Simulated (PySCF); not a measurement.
## Telling isomers of C₆H₁₁NO₂Si apart by NMR

- geometry: GFN2-xTB
- shieldings: GIAO PBE0/pcSseg-1
- code: PySCF 2.14.0 with density-fitted response routines
- one computed conformer, non-relativistic Hamiltonian, one averaged value for each set of equivalent atoms, no solvent model

Scale: ¹H, ¹³C vs TMS (reference shieldings calculated alike). Where no couplings were computed, multiplicities follow the n + 1 count of equivalent neighbours, and m marks all less simple cases (inequivalent or close neighbours, rings, F or P nearby). Acid and N–H amide carbonyl carbons lie up to 10 ppm further downfield in solution (hydrogen bonding). Shifts are as computed. Against solution values, carbons near 30 ppm lie about +3 ppm off and those near 130 ppm about +5 ppm. Of 1309 compounds with measured shifts, 239 miss one by over three times the rms of a fit or turn the order of signals round; such compounds aren't used in these exercises. Groups on amide-type nitrogens are kept apart (slow C–N rotation). OH and NH positions are gas-phase values without hydrogen bonding to other molecules.

(1) Tabulate the signals of `NC(=O)/C=C/C(=O)CC[SiH3]`, `C/C=C(/C#N)O[SiH2]COC`, `C/N=C\C(=C=O)C[SiH2]OC` and their relative energies.

(2) What is the quickest way to tell C/C=C(/C#N)O[SiH2]COC from C/N=C\C(=C=O)C[SiH2]OC?

(3) What is the quickest way to tell NC(=O)/C=C/C(=O)CC[SiH3] from C/C=C(/C#N)O[SiH2]COC?

(4) What is the quickest way to tell NC(=O)/C=C/C(=O)CC[SiH3] from C/N=C\C(=C=O)C[SiH2]OC?

## Answers

(1) 
```json
{"SMILES": "NC(=O)/C=C/C(=O)CC[SiH3]", "carbon types": "2×C 2×CH 2×CH2", "δC": "209.6, 165.2, 143.4, 140.9, 44.8, 4.2", "δH": "7.35 (d, 1H), 6.82 (d, 1H), 5.21 (br, 1H), 4.93 (br, 1H), 4.12 (t, 3H), 2.87 (t, 2H), 0.78 (m, 2H)", "E rel. (kcal/mol)": "0.0"}
{"SMILES": "C/C=C(/C#N)O[SiH2]COC", "carbon types": "2×C 1×CH 1×CH2 2×CH3", "δC": "135.6, 131.2, 120.3, 65.6, 64.5, 14.5", "δH": "6.02 (q, 1H), 5.10 (t, 2H), 3.51 (s, 3H), 3.49 (t, 2H), 1.94 (d, 3H)", "E rel. (kcal/mol)": "19.8"}
{"SMILES": "C/N=C\\C(=C=O)C[SiH2]OC", "carbon types": "2×C 1×CH 1×CH2 2×CH3", "δC": "209.0, 160.7, 54.3, 45.8, 32.3, 13.2", "δH": "7.41 (s, 1H), 4.94 (t, 2H), 3.84 (s, 3H), 3.46 (s, 3H), 1.42 (t, 2H)", "E rel. (kcal/mol)": "19.8"}
```

Energies are electronic energies at PBE0/pcSseg-1 on these geometries, without zero-point or thermal terms, each for the one conformer computed, which needn't be the lowest.

(2) Both give the same number of carbon signals, with the same numbers of each carbon type, so the positions decide. The first has an alkene carbon bearing oxygen (C) at 131.2 ppm, the second a central carbon of a ketene (C) at 209.0 ppm. Their most deshielded carbons lie at 135.6 and 209.0 ppm. In the proton spectra the most deshielded non-exchanging signals are 6.02 (q, 1H) and 7.41 (s, 1H).

(3) Both give the same number of carbon signals, but DEPT or the intensities differ. The first has a ketone carbonyl carbon (C) at 209.6 ppm, the second a methyl carbon bonded to O (CH3) at 65.6 ppm. Their most deshielded carbons lie at 209.6 and 135.6 ppm. In the proton spectra the most deshielded non-exchanging signals are 7.35 (d, 1H) and 6.02 (q, 1H).

(4) Both give the same number of carbon signals, but DEPT or the intensities differ. The first has an amide carbonyl carbon (C) at 165.2 ppm, the second a methyl carbon bonded to O (CH3) at 54.3 ppm. Their most deshielded carbons lie at 209.6 and 209.0 ppm.

Cost: 3 timed runs behind this (PBE0/pcSseg-1 NMR shielding; inputs of 21 atoms) took 60 s to 2 min of wall time each, on one thread of various Arm Neoverse processors. The hosts were shared, so the times are rough.
